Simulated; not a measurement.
Task: Charge is removed step by step from the 3d5/2 level of Se, starting from [Ar] 3d(3/2: 4, 5/2: 6) 4s2 4p4. All-electron calculation, Dirac Kohn-Sham, LDA (Slater exchange, Perdew-Wang correlation), spin-unpolarised, spherical densities, finite nucleus; open shells fill j = l - 1/2 first; Fermi nuclear charge, rms radius 4.14 fm. Program: a radial shooting solver on a logarithmic mesh with Libxc functionals. At the starting occupation the eigenvalue is -52.908 eV. Estimate the energy to remove one whole electron from this level, the eigenvalue at the end, and how far E(n) bends from a straight line.

Result: Delta-SCF 63.878 eV; final eigenvalue -75.422 eV; the deviation from the straight line is -2.817 eV at 0.5 electron removed, the largest on the grid computed. Slater's transition state (half an electron removed) gives 63.735 eV. Integrating minus the eigenvalue over the occupation (Janak's theorem) gives 63.878 eV. The mean slope of the eigenvalue, de/dn, is 22.5 eV per electron.

Cost: 11 timed runs behind this took 0.09 to 0.1 s of wall time each (median 0.09 s), on one thread (processor not recorded).
